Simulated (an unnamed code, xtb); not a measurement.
One start relaxed at several levels (xtb for GFN2-xTB, else the unnamed code in def2-TZVP; the unnamed code runs unrestricted): CuCl2 (intended: SMILES [Cl][Cu][Cl]), every atom displaced at random, sigma 0.40 A.

```xyz
3

Cu     0.0551    -0.1568     0.1308
Cl    -1.3137     0.2641    -1.7227
Cl     1.2586    -0.1073     1.5919
```
Charge 0, spin multiplicity 2.

Bonds are judged by distance (1.2 times the sum of covalent radii, 1.32 for bridging hydrogen, 1.5 where pieces are held stiffly; atoms across a flat four-ring of two O, N, S or halogen bridges, and doubly bridged s-block atoms, are not joined).

The multiplicity alone is fixed; the levels may sit in different spatial states.

```tsv
level	first stationary point	lowering from it (kcal/mol)	final structure	point group	Cl–Cu bonds (Å)	lowest mode (cm⁻¹)	rough cost (core-s, shared machine)
GFN2-xTB	minimum	0.0	same bonds	D∞h	2.035	93	-
PBE	minimum	0.0	same bonds	D∞h	2.075	70	300
PBE0	minimum	0.0	same bonds	D∞h	2.062	59	500
```

The multiplicity was held at 2; other spin states were not compared, and one may lie lower.
GFN2-xTB: This xTB method has no spin polarisation; the multiplicity only sets the occupations.
PBE: At the end point <S²> = 0.75.
PBE, PBE0: This linear structure has bending modes that are not degenerate, as happens for one component of a Π or Δ state; one real determinant describes such a state only in part.
PBE0: At the end point <S²> = 0.76.
